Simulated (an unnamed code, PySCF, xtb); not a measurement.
Gas-phase reaction 2 R1 → P1, each structure at its B3LYP-D3(BJ)/def2-TZVP stationary point, reached from a drawn start (curvature not checked).
R1: CH4 (SMILES C), charge 0, multiplicity 1.
P1, C2H8 (SMILES C.C) (charge 0, multiplicity 1, Z-matrix in Å and degrees):
```
C
H 1 1.0887
H 1 1.0893 2 109.50
H 1 1.0893 2 109.50 3 -120.00
H 1 1.0893 2 109.50 3 120.00
C 2 3.0078 3 144.70 1 -180.00
H 6 1.0891 3 167.00 1 -180.00
H 6 1.0892 7 109.46 3 0.00
H 6 1.0892 7 109.46 8 -120.00
H 6 1.0892 7 109.46 9 -120.00
```

```tsv
level	reaction energy (kcal/mol)	minus MP2/CBS(aug-cc-pVTZ, aug-cc-pVQZ) + ΔCCSD(T)/aug-cc-pVTZ
GFN2-xTB	-0.37	0.05
HF/aug-cc-pVDZ	0.10	0.52
HF/aug-cc-pVTZ	0.28	0.69
HF/aug-cc-pVQZ	0.29	0.71
SVWN5/def2-TZVPPD	-0.83	-0.41
PBE-D3(BJ)/def2-TZVPPD	-0.62	-0.20
PBE-D4/def2-TZVPPD	-0.58	-0.17
BLYP/def2-TZVPPD	0.40	0.82
BLYP-D3(BJ)/def2-TZVPPD	-0.32	0.10
BLYP-D4/def2-TZVPPD	-0.26	0.16
revPBE/def2-TZVPPD	0.28	0.70
revPBE-D4/def2-TZVPPD	-0.45	-0.03
r2SCAN/def2-TZVPPD	-0.16	0.26
r2SCAN-D3(BJ)/def2-TZVPPD	-0.37	0.04
r2SCAN-D4/def2-TZVPPD	-0.34	0.08
B97M-V/def2-TZVPPD	-0.40	0.02
B3LYP/def2-TZVPPD	0.20	0.62
B3LYP-D3(BJ)/def2-TZVPPD	-0.41	0.00
B3LYP-D4/def2-TZVPPD	-0.35	0.07
PBE0/def2-TZVPPD	-0.13	0.29
PBE0-D3(BJ)/def2-TZVPPD	-0.54	-0.12
PBE0-D4/def2-TZVPPD	-0.50	-0.08
BHLYP/def2-TZVPPD	0.03	0.45
BHLYP-D3(BJ)/def2-TZVPPD	-0.45	-0.03
BHLYP-D4/def2-TZVPPD	-0.40	0.02
CAM-B3LYP-D3(BJ)/def2-TZVPPD	-0.45	-0.03
wB97X-V/def2-TZVPPD	-0.41	0.01
B2PLYP/def2-TZVPPD	-0.07	0.34
B2PLYP-D3(BJ)/def2-TZVPPD	-0.38	0.03
B2PLYP-D4/def2-TZVPPD	-0.37	0.05
MP2/aug-cc-pVDZ	-0.82	-0.41
MP2/aug-cc-pVTZ	-0.51	-0.09
MP2/CBS(aug-cc-pVTZ, aug-cc-pVQZ)	-0.40	0.02
SCS-MP2/aug-cc-pVDZ	-0.70	-0.28
SCS-MP2/aug-cc-pVTZ	-0.37	0.05
SCS-MP2/aug-cc-pVQZ	-0.29	0.13
CCSD/aug-cc-pVDZ	-0.73	-0.32
CCSD/aug-cc-pVTZ	-0.43	-0.01
CCSD(T)/aug-cc-pVTZ	-0.53	-0.12
MP2/CBS(aug-cc-pVTZ, aug-cc-pVQZ) + ΔCCSD(T)/aug-cc-pVTZ	-0.42	0.00
```

 The comparison column counts from a level with limits of its own.

P less R. No zero-point or thermal terms. One arrangement of each flexible species, with no search for the lowest. No counterpoise correction.

Frozen-core correlation throughout. CBS(a, b) extrapolates the correlation energy as X⁻³ and adds the Hartree–Fock energy of set b.

Programs: unnamed code (Gaussian orbitals); PySCF for the D3/D4 terms; xtb for the GFN methods. All values are computed, each at the level named.

The unnamed code is an electronic-structure program.
